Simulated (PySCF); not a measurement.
Correlation energy of At (astatine, neutral)

[Xe] 4f14 5d10 6s1 6p6, 2S determinant (an excited configuration). Calculation: PySCF 2.14, in ANO-RCC-VTZP (8s7p5d3f2g, 93 functions); the spin-free X2C one-electron Hamiltonian (Gaussian nucleus). Frozen: [Kr] 4d10 4f14; 25 electrons correlated.

MP2 pair energies summed by pair of shells (mhartree):

```json
{"pair": "5d-5d", "energy": "-283.97", "share (%)": "35.0"}
{"pair": "5d-6p", "energy": "-166.36", "share (%)": "20.5"}
{"pair": "6p-6p", "energy": "-148.37", "share (%)": "18.3"}
{"pair": "5p-5d", "energy": "-99.29", "share (%)": "12.2"}
{"pair": "5d-6s", "energy": "-25.74", "share (%)": "3.2"}
{"pair": "5p-5p", "energy": "-22.85", "share (%)": "2.8"}
{"pair": "6s-6p", "energy": "-18.22", "share (%)": "2.2"}
{"pair": "5s-5d", "energy": "-16.47", "share (%)": "2.0"}
{"pair": "5p-6p", "energy": "-12.29", "share (%)": "1.5"}
{"pair": "5s-5p", "energy": "-10.27", "share (%)": "1.3"}
{"pair": "5p-6s", "energy": "-4.20", "share (%)": "0.5"}
{"pair": "5s-5s", "energy": "-1.64", "share (%)": "0.2"}
{"pair": "5s-6p", "energy": "-1.06", "share (%)": "0.1"}
{"pair": "5s-6s", "energy": "-0.32", "share (%)": "0.0"}
```

Total MP2 correlation energy: -811.06 mhartree.

Same-spin part -272.79 and opposite-spin part -538.27 mhartree; SCS-MP2 scales them by 1/3 and 6/5 to -736.86 mhartree.
